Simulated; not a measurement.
Input (B3LYP-D3(BJ)/def2-TZVP):

Input:
```yaml
crystal:
  periodic: [false, false, false]
  atoms:
    - {symbol: C, position_ang: [1.44426070, -0.53658161, -0.27402555]}
    - {symbol: C, position_ang: [1.36902390, 0.90871354, 0.23061831]}
    - {symbol: C, position_ang: [-0.09966705, 0.54899598, 0.74559223]}
    - {symbol: C, position_ang: [0.14065038, -0.72927474, 0.15909879]}
    - {symbol: C, position_ang: [-1.28634728, -0.95967727, -0.32215211]}
    - {symbol: C, position_ang: [-1.37294596, 0.60773327, -0.18472220]}
    - {symbol: H, position_ang: [2.26019345, -1.18278387, -0.58882787]}
    - {symbol: H, position_ang: [1.29799486, 1.63376910, -0.58908418]}
    - {symbol: H, position_ang: [2.10293262, 1.28829290, 0.96136211]}
    - {symbol: H, position_ang: [-1.43086623, -1.37938019, -1.32226701]}
    - {symbol: H, position_ang: [-1.92490781, -1.48935370, 0.39132526]}
    - {symbol: H, position_ang: [-1.16856776, 1.04398640, -1.17825130]}
    - {symbol: H, position_ang: [-2.30662743, 1.04601428, 0.19928636]}
basis:
  gaussian:
    orbitals: def2-TZVP
hamiltonian:
  xc: b3lyp
  dispersion: d3bj
total_charge: -1
phonons: {temperatures: {t_min: 298.15, t_max: 298.15, t_step: 100}}
```

Output:

```
WARN dft: RAYON_NUM_THREADS=12 ignored (pool sized by the plan → 12); use --threads N
Functional definition: B3LYP
integrals: 0.15 GiB planned
1388 factors; their error is unknown
0.35 GiB of the device are held for the grids
1.24 GiB of device memory are held for the factors and their scratch space
mean field: 1.28 GiB planned
mean field evaluation 1: about -6325.7903 eV, gradient 5.5e1 eV
mean field evaluation 2: about -6308.6635 eV, gradient 9.7e1 eV
mean field evaluation 4: about -6333.5885 eV, gradient 7.8e0 eV
mean field evaluation 8: about -6333.7317 eV, gradient 1.6e-1 eV
mean field evaluation 16: about -6333.6928 eV, gradient 1.6e-2 eV
mean field -6333.69275195 eV, -232.7589155032 hartree, gradient 1.9e-5 eV, S^2 0.000000; 0 other end points of the search recorded, 0 dependent functions left out
the calculation of the forces begins
reference -6333.69302237 eV, -232.7589254407 hartree; 22, 22 occupied and 206, 206 virtual orbitals, 1388 factors
these checks for a lower state are left out or cut short: stability, starts, cluster_reference, orbital_swaps, neighbouring_geometries, increment
integrals: 0.15 GiB planned
1388 factors; their error is unknown
0.35 GiB of the device are held for the grids
1.24 GiB of device memory are held for the factors and their scratch space
mean field: 1.28 GiB planned
mean field -6333.69249406 eV, -232.7589060258 hartree, gradient 3.6e-6 eV, S^2 0.000000; 0 other end points of the search recorded, 0 dependent functions left out
the calculation of the forces begins
reference -6333.69276453 eV, -232.7589159655 hartree; 22, 22 occupied and 206, 206 virtual orbitals, 1388 factors
these checks for a lower state are left out or cut short: stability, starts, cluster_reference, orbital_swaps, neighbouring_geometries, increment
integrals: 0.15 GiB planned
1388 factors; their error is unknown
0.35 GiB of the device are held for the grids
1.24 GiB of device memory are held for the factors and their scratch space
mean field: 1.28 GiB planned
mean field evaluation 32: about -6333.6917 eV, gradient 7.8e-1 eV
mean field -6333.69262718 eV, -232.7589109177 hartree, gradient 3.6e-6 eV, S^2 0.000000; 0 other end points of the search recorded, 0 dependent functions left out
the calculation of the forces begins
reference -6333.69289753 eV, -232.7589208530 hartree; 22, 22 occupied and 206, 206 virtual orbitals, 1388 factors
these checks for a lower state are left out or cut short: stability, starts, cluster_reference, orbital_swaps, neighbouring_geometries, increment
integrals: 0.15 GiB planned
1388 factors; their error is unknown
0.35 GiB of the device are held for the grids
1.24 GiB of device memory are held for the factors and their scratch space
mean field: 1.28 GiB planned
mean field -6333.69270908 eV, -232.7589139275 hartree, gradient 3.6e-6 eV, S^2 0.000000; 0 other end points of the search recorded, 0 dependent functions left out
the calculation of the forces begins
reference -6333.69297945 eV, -232.7589238636 hartree; 22, 22 occupied and 206, 206 virtual orbitals, 1388 factors
these checks for a lower state are left out or cut short: stability, starts, cluster_reference, orbital_swaps, neighbouring_geometries, increment
integrals: 0.15 GiB planned
1388 factors; their error is unknown
0.35 GiB of the device are held for the grids
1.24 GiB of device memory are held for the factors and their scratch space
mean field: 1.28 GiB planned
[...]
1.24 GiB of device memory are held for the factors and their scratch space
mean field: 1.28 GiB planned
mean field -6333.69276299 eV, -232.7589159087 hartree, gradient 3.6e-6 eV, S^2 0.000000; 0 other end points of the search recorded, 0 dependent functions left out
the calculation of the forces begins
reference -6333.69303338 eV, -232.7589258456 hartree; 22, 22 occupied and 206, 206 virtual orbitals, 1388 factors
these checks for a lower state are left out or cut short: stability, starts, cluster_reference, orbital_swaps, neighbouring_geometries, increment
integrals: 0.15 GiB planned
1388 factors; their error is unknown
0.35 GiB of the device are held for the grids
1.24 GiB of device memory are held for the factors and their scratch space
mean field: 1.28 GiB planned
mean field -6333.69274703 eV, -232.7589153224 hartree, gradient 3.6e-6 eV, S^2 0.000000; 0 other end points of the search recorded, 0 dependent functions left out
the calculation of the forces begins
reference -6333.69301744 eV, -232.7589252598 hartree; 22, 22 occupied and 206, 206 virtual orbitals, 1388 factors
these checks for a lower state are left out or cut short: stability, starts, cluster_reference, orbital_swaps, neighbouring_geometries, increment
integrals: 0.15 GiB planned
1388 factors; their error is unknown
0.35 GiB of the device are held for the grids
1.24 GiB of device memory are held for the factors and their scratch space
mean field: 1.28 GiB planned
mean field evaluation 512: about -6333.6927 eV, gradient 3.6e-6 eV
mean field -6333.69270371 eV, -232.7589137304 hartree, gradient 3.6e-6 eV, S^2 0.000000; 0 other end points of the search recorded, 0 dependent functions left out
the calculation of the forces begins
reference -6333.69297413 eV, -232.7589236680 hartree; 22, 22 occupied and 206, 206 virtual orbitals, 1388 factors
these checks for a lower state are left out or cut short: stability, starts, cluster_reference, orbital_swaps, neighbouring_geometries, increment
integrals: 0.15 GiB planned
1388 factors; their error is unknown
0.35 GiB of the device are held for the grids
1.24 GiB of device memory are held for the factors and their scratch space
mean field: 1.28 GiB planned
mean field -6333.69265756 eV, -232.7589120341 hartree, gradient 3.6e-6 eV, S^2 0.000000; 0 other end points of the search recorded, 0 dependent functions left out
the calculation of the forces begins
reference -6333.69292795 eV, -232.7589219710 hartree; 22, 22 occupied and 206, 206 virtual orbitals, 1388 factors
these checks for a lower state are left out or cut short: stability, starts, cluster_reference, orbital_swaps, neighbouring_geometries, increment
integrals: 0.15 GiB planned
1388 factors; their error is unknown
0.35 GiB of the device are held for the grids
1.24 GiB of device memory are held for the factors and their scratch space
mean field: 1.28 GiB planned
mean field -6333.69269678 eV, -232.7589134757 hartree, gradient 3.6e-6 eV, S^2 0.000000; 0 other end points of the search recorded, 0 dependent functions left out
the calculation of the forces begins
reference -6333.69296721 eV, -232.7589234138 hartree; 22, 22 occupied and 206, 206 virtual orbitals, 1388 factors
these checks for a lower state are left out or cut short: stability, starts, cluster_reference, orbital_swaps, neighbouring_geometries, increment
integrals: 0.15 GiB planned
1388 factors; their error is unknown
0.35 GiB of the device are held for the grids
1.24 GiB of device memory are held for the factors and their scratch space
mean field: 1.28 GiB planned
mean field -6333.69265143 eV, -232.7589118091 hartree, gradient 3.6e-6 eV, S^2 0.000000; 0 other end points of the search recorded, 0 dependent functions left out
the calculation of the forces begins
reference -6333.69292189 eV, -232.7589217481 hartree; 22, 22 occupied and 206, 206 virtual orbitals, 1388 factors
these checks for a lower state are left out or cut short: stability, starts, cluster_reference, orbital_swaps, neighbouring_geometries, increment
integrals: 0.15 GiB planned
1388 factors; their error is unknown
0.35 GiB of the device are held for the grids
1.24 GiB of device memory are held for the factors and their scratch space
mean field: 1.28 GiB planned
mean field -6333.69271527 eV, -232.7589141550 hartree, gradient 3.6e-6 eV, S^2 0.000000; 0 other end points of the search recorded, 0 dependent functions left out
the calculation of the forces begins
reference -6333.69298564 eV, -232.7589240911 hartree; 22, 22 occupied and 206, 206 virtual orbitals, 1388 factors
these checks for a lower state are left out or cut short: stability, starts, cluster_reference, orbital_swaps, neighbouring_geometries, increment
integrals: 0.15 GiB planned
1388 factors; their error is unknown
0.35 GiB of the device are held for the grids
1.24 GiB of device memory are held for the factors and their scratch space
mean field: 1.28 GiB planned
mean field evaluation 544: about -6333.6928 eV, gradient 7.3e-4 eV
mean field -6333.69274709 eV, -232.7589153246 hartree, gradient 3.6e-6 eV, S^2 0.000000; 0 other end points of the search recorded, 0 dependent functions left out
the calculation of the forces begins
reference -6333.69301751 eV, -232.7589252622 hartree; 22, 22 occupied and 206, 206 virtual orbitals, 1388 factors
these checks for a lower state are left out or cut short: stability, starts, cluster_reference, orbital_swaps, neighbouring_geometries, increment
integrals: 0.15 GiB planned
1388 factors; their error is unknown
0.35 GiB of the device are held for the grids
1.24 GiB of device memory are held for the factors and their scratch space
mean field: 1.28 GiB planned
mean field -6333.69270522 eV, -232.7589137859 hartree, gradient 3.6e-6 eV, S^2 0.000000; 0 other end points of the search recorded, 0 dependent functions left out
the calculation of the forces begins
reference -6333.69297563 eV, -232.7589237233 hartree; 22, 22 occupied and 206, 206 virtual orbitals, 1388 factors
these checks for a lower state are left out or cut short: stability, starts, cluster_reference, orbital_swaps, neighbouring_geometries, increment
integrals: 0.15 GiB planned
1388 factors; their error is unknown
0.35 GiB of the device are held for the grids
1.24 GiB of device memory are held for the factors and their scratch space
mean field: 1.28 GiB planned
mean field -6333.69273041 eV, -232.7589147115 hartree, gradient 3.6e-6 eV, S^2 0.000000; 0 other end points of the search recorded, 0 dependent functions left out
the calculation of the forces begins
reference -6333.69300081 eV, -232.7589246485 hartree; 22, 22 occupied and 206, 206 virtual orbitals, 1388 factors
these checks for a lower state are left out or cut short: stability, starts, cluster_reference, orbital_swaps, neighbouring_geometries, increment
integrals: 0.15 GiB planned
1388 factors; their error is unknown
0.35 GiB of the device are held for the grids
1.24 GiB of device memory are held for the factors and their scratch space
mean field: 1.28 GiB planned
mean field -6333.69272257 eV, -232.7589144235 hartree, gradient 3.6e-6 eV, S^2 0.000000; 0 other end points of the search recorded, 0 dependent functions left out
the calculation of the forces begins
reference -6333.69299300 eV, -232.7589243615 hartree; 22, 22 occupied and 206, 206 virtual orbitals, 1388 factors
Total energy: -6334.17796913 eV, -232.7767469055 hartree
Atom 0 at     1.444261    -0.536582    -0.274026 Å, force     0.000160    -0.000665     0.000034 eV/Å
Atom 1 at     1.369024     0.908714     0.230618 Å, force     0.000152     0.000460     0.000179 eV/Å
Atom 2 at    -0.099667     0.548996     0.745592 Å, force    -0.000024     0.001024    -0.000072 eV/Å
Atom 3 at     0.140650    -0.729275     0.159099 Å, force    -0.000027    -0.000775    -0.000183 eV/Å
Atom 4 at    -1.286347    -0.959677    -0.322152 Å, force     0.000079    -0.000375     0.000091 eV/Å
Atom 5 at    -1.372946     0.607733    -0.184722 Å, force    -0.000368     0.000037     0.000189 eV/Å
Atom 6 at     2.260193    -1.182784    -0.588828 Å, force    -0.000074    -0.000014    -0.000062 eV/Å
Atom 7 at     1.297995     1.633769    -0.589084 Å, force    -0.000128     0.000109     0.000086 eV/Å
Atom 8 at     2.102933     1.288293     0.961362 Å, force    -0.000032    -0.000014    -0.000089 eV/Å
Atom 9 at    -1.430866    -1.379380    -1.322267 Å, force     0.000031     0.000014    -0.000130 eV/Å
Atom 10 at    -1.924908    -1.489354     0.391325 Å, force     0.000105     0.000049    -0.000190 eV/Å
Atom 11 at    -1.168568     1.043986    -1.178251 Å, force     0.000099     0.000016     0.000080 eV/Å
Atom 12 at    -2.306627     1.046014     0.199286 Å, force     0.000026     0.000136     0.000066 eV/Å
Dipole moment:    -0.273151    -0.101171    -0.386199 e Å
Vibrations: 209.19 262.90 403.85 412.60 615.69 697.29 726.01 817.95 835.03 871.64 893.56 937.18 971.07 1006.42 1046.45 1059.09 1127.74 1159.11 1172.78 1189.12 1214.51 1284.15 1436.89 1453.81 1470.33 1491.58 2893.56 2907.41 2926.16 2994.64 3000.81 3042.58 3087.16 cm⁻¹, zero-point energy 2.827972 eV
```
